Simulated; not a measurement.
Values are calculated unless marked as measured or tabulated.
Exchange energies: the exact (Fock) value of the Kohn-Sham orbitals and density-functional approximations, in hartree. Species: Ru3+ [Kr] 4d5; La3+ [Xe]; Og [Rn] 5f14 6d10 7s2 7p6; Mc [Rn] 5f14 6d10 7s2 7p3. Code: a radial shooting solver on a logarithmic mesh with Libxc functionals. Model: non-relativistic Kohn-Sham, PBE, spin-polarised, spherical densities, point nucleus. Every spin shell is full or empty, so the densities are truly spherical. Functionals are evaluated on that one density, not self-consistently.

\begin{tabular}{lrrrr}
functional & Ru3+ & La3+ & Og & Mc \\ \hline
exact & -128.350 & -193.720 & -645.760 & -620.459 \\
LDA & -121.71 & -184.75 & -624.95 & -600.25 \\
B88 & -128.34 & -193.76 & -645.83 & -620.52 \\
revPBE & -127.95 & -193.13 & -643.83 & -618.60 \\
AM05 & -122.20 & -185.33 & -625.82 & -601.10 \\
SOGGA & -125.23 & -189.48 & -635.59 & -610.59 \\
G96 & -128.74 & -194.42 & -648.64 & -623.21 \\
APBE & -128.74 & -194.25 & -646.63 & -621.31 \\
revTPSS & -127.17 & -191.90 & -639.95 & -614.86 \\
r2SCAN & -128.23 & -193.44 & -643.82 & -618.66 \\
\end{tabular}

Run times: 4 timed runs behind this took 0.28 to 0.55 s of wall time each, on one thread (processor not recorded).
